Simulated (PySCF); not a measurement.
# Complete the spectrum of [Cu(CO)4]+

Species: [Cu(CO)4]+, C₄CuO₄ (charge +1 and singlet state).
Cartesian coordinates in Å at the PBE0-D3(BJ)/def2-SVP level; atoms count from 1:
```
atom  x, y, z in Å
Cu1   -0.0003   -0.0065    0.0144
C2    -0.0271   -0.0150    2.0104
O3    -0.0307   -0.0181    3.1309
C4     1.8938   -0.0180   -0.6184
O5     2.9547   -0.0226   -0.9784
C6    -0.9032    1.6293   -0.6867
O7    -1.3985    2.5474   -1.0953
C8    -0.9234   -1.6284   -0.6954
O9    -1.4326   -2.5374   -1.1072
```

Method used: TDDFT CAM-B3LYP/def2-SVPD, vertical, gas phase, core orbitals frozen in the response in PySCF 2.14.0, density-fitted response routines.

Orbital energies (eV): HOMO-3 -16.74, HOMO-2 -15.66, HOMO-1 -15.64, HOMO -15.62, LUMO -5.45, LUMO+1 -5.44, LUMO+2 -5.42.

Lowest singlets, with some entries withheld (?). The highest level found (6.83 eV, f 0.042 so far) is left out, since the window may have cut off a degenerate partner. Orbitals of the list HOMO-3 to LUMO+2 that lie within 0.01 eV of each other are written together with a slash and their weights summed (≥ marks a lower bound); for degenerate orbitals outside that list single weights are arbitrary.

```csv
state,ν̃ (cm⁻¹),f,"main configurations (H = HOMO, L = LUMO)"
S1,48930,?,"H→L (56%), H-2→L+2 (22%), H-1→L+2 (8%)"
S2,48950,?,"H→L+1 (48%), H-1→L+2 (32%), H→L (9%)"
S3,48970,?,"H-1→L (54%), H-2→L+1 (37%)"
S4,50020,?,"H-1→L+2 (33%), H-2→L+1 (25%), H→L+1 (23%)"
S5,50070,?,"H-2→L+2 (51%), H→L (19%), H-1→L+1 (15%)"
S6,51720,?,"H-1→L+1 (29%), H-2→L+1 (14%), H-2→L (12%)"
S7,51740,?,"H→L+2 (56%), H-2→L (35%)"
S8,51750,?,"H-2→L+1 (16%), H-1→L+1 (15%), H-1→L+2 (15%)"
S9,53450,?,"H-1→L+3 (54%), H→L+4 (43%)"
S10,53480,?,"H→L+3 (50%), H-2→L+3 (24%), H-1→L+4 (23%)"
S11,53590,?,"H-2→L+4 (61%), H-1→L+3 (21%), H→L+4 (15%)"
S12,54670,?,"H-2→L (24%), H-1→L+1 (20%), H→L+2 (17%)"
S13,55030,?,"H→L+3 (39%), H-2→L+3 (29%), H-1→L+4 (14%)"
S14,55040,?,"H→L+4 (33%), H-2→L+4 (31%), H-1→L+3 (20%)"
```

(1) What stands in place of each question mark?

(2) What is the vertical ionisation energy by ΔSCF at this level?

(3) What is the mean static polarisability from the same response equations?

(4) How far apart are S9 and S11, in eV and cm⁻¹?

Answers

(1) 
- S1: f = 0.0002
- S2: f = 0.0001
- S3: f = 0.0002
- S4: f = 0.0000
- S5: f = 0.0000
- S6: f = 0.068
- S7: f = 0.070
- S8: f = 0.069
- S9: f = 0.0000
- S10: f = 0.0001
- S11: f = 0.0001
- S12: f = 0.0070
- S13: f = 0.050
- S14: f = 0.050

(2) 16.12 eV; −ε(HOMO) is 15.62 eV.

(3) 64.8 au (9.60 Å³), with principal values 64.4, 64.8 and 65.2 au.

(4) 6.644 − 6.627 = 0.017 eV, or about 140 cm⁻¹.

On Arm Neoverse V1, one thread, on a shared host, this took 5.5 min wall (grids of density and orbitals included) and 1.2 GiB of memory at its peak.
